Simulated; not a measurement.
Values are calculated unless marked as measured or tabulated.
Charge is removed step by step from the 7s1/2 level of Fm+, starting from [Rn] 5f12 7s1. Level of theory: Dirac Kohn-Sham, BLYP, spin-unpolarised, spherical densities, point nucleus; open shells fill j = l - 1/2 first (a radial shooting solver on a logarithmic mesh with Libxc functionals).

removed (e)  E - E(0) (eV)  eigenvalue (eV)  E minus straight line (eV)
0                    0.000           -9.655                       0.000
0.125                1.254          -10.416                      -0.344
0.25                 2.605          -11.188                      -0.592
0.375                4.052          -11.970                      -0.742
0.5                  5.597          -12.761                      -0.795
0.625                7.242          -13.561                      -0.748
0.75                 8.988          -14.370                      -0.600
0.875               10.835          -15.186                      -0.351
1                   12.785          -16.005                       0.000

Removing the whole electron costs 12.785 eV by Delta-SCF, against 9.655 eV from minus the eigenvalue at the starting occupation. Slater's transition state (half an electron removed) gives 12.761 eV. Integrating minus the eigenvalue over the occupation (Janak's theorem) gives 12.785 eV. The mean slope of the eigenvalue, de/dn, is 6.35 eV per electron. Ionisation energy of Fm+ in the NIST Atomic Spectra Database: 12.4 eV (semi-empirical).

Beside tabulated values, note that spin-unpolarised runs miss the spin-polarisation part of the exchange energy of open shells.

Run times: 9 timed runs behind this took 0.17 to 0.21 s of wall time each (median 0.18 s), on one thread (processor not recorded).
